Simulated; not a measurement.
Program: an electronic-structure code. Geometries: PBE0-D4/def2-TZVP. ΔE: electronic, gas phase. CCSD(T)/CBS is the MP2 limit (def2-TZVPP, def2-QZVPP) plus CCSD(T) − MP2 in def2-TZVPP, frozen cores. Each species was taken in one conformer, which may not be the lowest.

Consider the ligand exchange at the Si–N bond: `F[SiH2]NC[SiH3]` + `F[SiH](F)S` → `F[SiH2]S[SiH](F)F` + `NC[SiH3]`.

```json
{"species": "`F[SiH2]NC[SiH3]`", "CCSD(T)/CBS(def2) energy (Eh)": "-775.59497"}
{"species": "`F[SiH](F)S`", "CCSD(T)/CBS(def2) energy (Eh)": "-887.80771"}
{"species": "`F[SiH2]S[SiH](F)F`", "CCSD(T)/CBS(def2) energy (Eh)": "-1277.37540"}
{"species": "`NC[SiH3]`", "CCSD(T)/CBS(def2) energy (Eh)": "-386.02732"}
```

Question: Work out ΔE.

Answer: ΔE = (-1277.37540) + (-386.02732) − (-775.59497) − (-887.80771) = -0.00004 Eh = -0.1 kJ/mol.

Largest T1 diagnostic among the species: 0.012.

Wall times of runs on species here: PBE0-D4/def2-TZVP vibrational analysis (3 runs), 78 s to 2.4 min each. They ran on 2 to 4 threads of Arm Neoverse V2 (where recorded). Some shared hosts; development build.
